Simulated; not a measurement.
Polarisabilities and homonuclear dispersion coefficients (atomic units). Level of theory: non-relativistic Kohn-Sham, PBE, spin-polarised, spherical densities, point nucleus; open shells are filled with parallel spins first (a radial shooting solver on a logarithmic mesh with Libxc functionals). Response by self-consistent Sternheimer equations with the Hartree and adiabatic LDA kernel. For heavy and open-shell atoms this level of theory can miss by tens of per cent. "Uncoupled" leaves out the induced potential. Quadrupole and octupole values are given only where no p, d or f shell is open. The Sternheimer factor gamma scales a distant field gradient at the nucleus by 1 - gamma.

As: configuration [Ar] 3d10 4s2 4p3; alpha1 (bohr^3) 33.45; alpha1, uncoupled 48.60; C6 284.5; recommended alpha1 30 +/- 1
Fe3+: configuration [Ar] 3d5; alpha1 (bohr^3) 1.926; alpha1, uncoupled 2.377; C6 4.716
Be3+: configuration 1s1; alpha1 (bohr^3) 0.01848; alpha1, uncoupled 0.01844; alpha2 (bohr^5) 0.004123; alpha3 (bohr^7) 0.002376; C6 0.001694; C8 0.002152; Sternheimer gamma 0.0858
Ge+: configuration [Ar] 3d10 4s2 4p1; alpha1 (bohr^3) 19.24; alpha1, uncoupled 30.67; C6 111.7
Cu: configuration [Ar] 3d10 4s1; alpha1 (bohr^3) 44.31; alpha1, uncoupled 65.44; alpha2 (bohr^5) 431.9; alpha3 (bohr^7) 7764; C6 289.3; C8 14490; Sternheimer gamma -10.6; recommended alpha1 46.5 +/- 0.5
O: configuration [He] 2s2 2p4; alpha1 (bohr^3) 6.097; alpha1, uncoupled 7.234; C6 18.34; recommended alpha1 5.3 +/- 0.2

Recommended values: Schwerdtfeger and Nagle, table of static dipole polarisabilities (2023 update), measured or computed.

Timing: 6 timed runs behind this took 0.08 to 0.91 s of wall time each (median 0.72 s), on one thread (processor not recorded).
